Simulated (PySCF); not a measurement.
Input for PySCF:
```python
from pyscf import gto, scf, dft

mol = gto.M(
    atom='''
S    -0.00000000   -0.00000000   -1.55012521
C     0.00000000    0.00000000    0.00000000
S     0.00000000    0.00000000    1.55012521
''',
    basis='6-311g**',
    verbose=4,
)

mf = dft.RKS(mol)
mf.xc = 'm062x'
mf.kernel()
mf.analyze()
```

Q: What does this run give for the HOMO energy, nuclear repulsion energy, dipole moment, HOMO-LUMO gap, number of basis functions?

A: 
```
Property                         Value
-------------------------  -----------
HOMO energy                   -8.87 eV
nuclear repulsion energy   109.2407 Eh
dipole moment                   0.00 D
HOMO-LUMO gap                  7.79 eV
number of basis functions           70
```
